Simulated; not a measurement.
A set of 12 reactions (group exchange), with CCSD(T)/CBS values in kJ/mol:

```json
{"reaction": "`N#C[SiH](Cl)[SiH2]F` + `FC[SiH3]` → `N#C[SiH2]CF` + `F[SiH2][SiH2]Cl`", "ΔE": "-7.4"}
{"reaction": "`C=C[SiH](O)I` + CH₄ → `C[SiH](O)I` + `C=C`", "ΔE": "6.1"}
{"reaction": "`C[SiH2]BBr` + `ClCCl` → `B[SiH2]C` + `ClC(Cl)Br`", "ΔE": "177.0"}
{"reaction": "`C[Se][AlH][BH]S` + CH₄ → `[CH3][AlH][BH]S` + `C[SeH]`", "ΔE": "139.9"}
{"reaction": "`N[Si]1(F)CO1` + `[AlH3]` → `N[Si]1([AlH2])CO1` + H–F", "ΔE": "139.2"}
{"reaction": "`C[SiH2][Al]([F])[F]` + SiH₄ → `C[SiH2][Al]([F])[SiH3]` + H–F", "ΔE": "188.7"}
{"reaction": "`C[C](=O)[GaH2]` + `CCC` → `C[CH](C)[GaH2]` + `CC=O`", "ΔE": "8.4"}
{"reaction": "`CN[SiH3]` + `CCCO` → `CC([SiH3])CO` + CH₃NH₂", "ΔE": "54.7"}
{"reaction": "`BSC` + `[CH3][SbH][SiH3]` → `B[SiH2][SbH][CH3]` + CH₃SH", "ΔE": "82.4"}
{"reaction": "`C[O][In]([CH3])[SH]` + `O[SiH3]` → `[CH3][In]([SH])[SiH2]O` + CH₃OH", "ΔE": "9.8"}
{"reaction": "`FC(F)C(F)(F)F` + CH₃OH → `OCC(F)(F)C(F)F` + H–F", "ΔE": "-34.3"}
{"reaction": "`N[Si](N)([SiH3])Cl` + `[AlH3]` → `N[Si](N)([AlH2])[SiH3]` + HCl", "ΔE": "131.7"}
```

Calculated with an electronic-structure code (gas phase, PBE0-D4/def2-TZVP geometries, no zero-point term in ΔE). CBS: MP2 limit from def2 TZ/QZ plus the TZ coupled-cluster correction, frozen cores. This one scheme is used for every species. DFT in def2-TZVPP. B3LYP here is the variant with VWN-RPA as its local correlation; programs differ in this. Elements past krypton have def2 core potentials. For Br, Ga, I, In, Sb, Se outer-core shells are correlated without core-valence functions, which leaves a few kJ/mol of doubt a bond. Scalar relativity is left out up to krypton. Each species was taken in one conformer, which may not be the lowest. Close contacts that the SMILES don't draw, and that count in the energies: H···B 1.38 Å in `B[SiH2][SbH][CH3]`.

Q: Give the mean, mean absolute and largest difference (level minus CCSD(T)/CBS, kJ/mol) for: PBE-D4, r2SCAN-D4, PBE0-D4, ωB97X-V, B2PLYP, r2SCAN, PBE0, B3LYP, MP2/def2-TZVPP, SCS-MP2/def2-TZVPP, HF/def2-QZVPP, MP2/def2-QZVPP, MP2/CBS(def2), CCSD/CBS(def2). (Best estimate.)

A: Computed: 
```json
{"level": "PBE-D4", "mean": "-6.9", "mean absolute": "11.6", "largest": "-24.8"}
{"level": "r2SCAN-D4", "mean": "1.9", "mean absolute": "4.3", "largest": "17.5"}
{"level": "PBE0-D4", "mean": "-4.7", "mean absolute": "7.8", "largest": "-18.9"}
{"level": "ωB97X-V", "mean": "2.0", "mean absolute": "4.2", "largest": "13.2"}
{"level": "B2PLYP", "mean": "5.2", "mean absolute": "6.3", "largest": "14.7"}
{"level": "r2SCAN", "mean": "2.2", "mean absolute": "4.7", "largest": "19.2"}
{"level": "PBE0", "mean": "-3.6", "mean absolute": "7.8", "largest": "-17.5"}
{"level": "B3LYP", "mean": "4.8", "mean absolute": "8.0", "largest": "22.3"}
{"level": "MP2/def2-TZVPP", "mean": "2.5", "mean absolute": "3.3", "largest": "9.2"}
{"level": "SCS-MP2/def2-TZVPP", "mean": "5.0", "mean absolute": "6.3", "largest": "13.5"}
{"level": "HF/def2-QZVPP", "mean": "17.4", "mean absolute": "20.1", "largest": "68.4"}
{"level": "MP2/def2-QZVPP", "mean": "2.2", "mean absolute": "4.0", "largest": "10.9"}
{"level": "MP2/CBS(def2)", "mean": "1.6", "mean absolute": "4.4", "largest": "12.0"}
{"level": "CCSD/CBS(def2)", "mean": "1.5", "mean absolute": "2.9", "largest": "8.5"}
```

The largest T1 diagnostic in the set is 0.017, for `C[C](=O)[GaH2]` (customary mark 0.02).

CCSD(T)/CBS is a level of theory with its own doubt, and the functionals carry their triple-zeta basis error, so these figures describe this set and don't rank the functionals.

Wall times of runs on species here (2 to 15 atoms): PBE-D4/def2-TZVPP single point (43 runs), 0.2 to 5.5 s each on 2 to 4 threads, plus one NVIDIA H100 GPU for 3 of the runs; r2SCAN-D4/def2-TZVPP single point (43 runs), 0.5 to 8.5 s each on 2 to 4 threads, plus one NVIDIA H100 GPU for 3 of the runs; wB97X-V/def2-TZVPP single point (43 runs), 0.4 to 15 s each on 2 to 4 threads, plus one NVIDIA H100 GPU for 3 of the runs; MP2/def2-QZVPP single point (32 runs), 4.3 to 44 s each on 2 to 4 threads, plus one NVIDIA H100 GPU for 3 of the runs; PBE0-D4/def2-TZVP relaxation (43 runs), 0.65 s to 2.2 min each on 2 to 4 threads, plus one NVIDIA H100 GPU for 3 of the runs; PBE0-D4/def2-TZVP vibrational analysis (33 runs), 1.2 s to 3.4 min each on 2 to 4 threads, plus one NVIDIA H100 GPU for 2 of the runs. They ran on various AMD EPYC, Arm Neoverse and Intel Xeon processors (where recorded). Some hosts and some GPUs were shared, and the program was a development build.
